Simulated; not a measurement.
Values are calculated unless marked as measured or tabulated.
Task: Species: Md II. Configuration: [Rn] 5f13 7s1. Code: a radial shooting solver on a logarithmic mesh with Libxc functionals. Model: Dirac Kohn-Sham, BLYP, spin-unpolarised, spherical densities, finite nucleus; open shells fill j = l - 1/2 first; Fermi nuclear charge, rms radius 5.89 fm (estimated from 0.836 A^(1/3) + 0.57 fm). Some entries of the table are withheld. Estimate them.

| orbital | occ. | eigenvalue (eV) | <1/r> (bohr^-1) |
|---|---|---|---|
| 1s1/2 | 2 | -145781.5 | 146.4 |
| 2s1/2 | 2 | -28248.98 | 37.90 |
| 2p1/2 | 2 | -27377.03 | 37.99 |
| 2p3/2 | 4 | -21217.36 | 25.42 |
| 3s1/2 | 2 | -7338.494 | 13.61 |
| 3p1/2 | 2 | -6928.576 | (1) |
| 3p3/2 | 4 | -5475.073 | (2) |
| 3d3/2 | 4 | -4829.357 | 10.11 |
| 3d5/2 | 6 | -4552.274 | 9.510 |
| 4s1/2 | 2 | -1969.022 | 5.839 |
| 4p1/2 | 2 | (3) | 5.737 |
| 4p3/2 | 4 | (4) | 4.593 |
| 4d3/2 | 4 | -1076.841 | 4.421 |
| 4d5/2 | 6 | -1006.894 | 4.209 |
| 4f5/2 | 6 | -606.8071 | 3.973 |
| 4f7/2 | 8 | -587.2608 | 3.894 |
| 5s1/2 | 2 | -457.7541 | (5) |
| 5p1/2 | 2 | -377.5594 | 2.547 |
| 5p3/2 | 4 | -273.9340 | 2.105 |
| 5d3/2 | 4 | -156.5780 | 1.886 |
| 5d5/2 | 6 | -141.3189 | 1.799 |
| 6s1/2 | 2 | -68.0529 | 1.097 |
| 6p1/2 | 2 | -44.1984 | 0.9704 |
| 6p3/2 | 4 | -28.6759 | 0.7720 |
| 5f5/2 | 6 | -13.1151 | 1.266 |
| 5f7/2 | 7 | -10.9746 | 1.219 |
| 7s1/2 | 1 | -9.7490 | 0.3620 |

Result: 
(1) 3p1/2 <1/r> (bohr^-1): 13.55
(2) 3p3/2 <1/r> (bohr^-1): 10.21
(3) 4p1/2 eigenvalue (eV): -1776.722
(4) 4p3/2 eigenvalue (eV): -1380.391
(5) 5s1/2 <1/r> (bohr^-1): 2.657

Time and hardware: the run behind this took 0.22 s on one thread (processor not recorded).
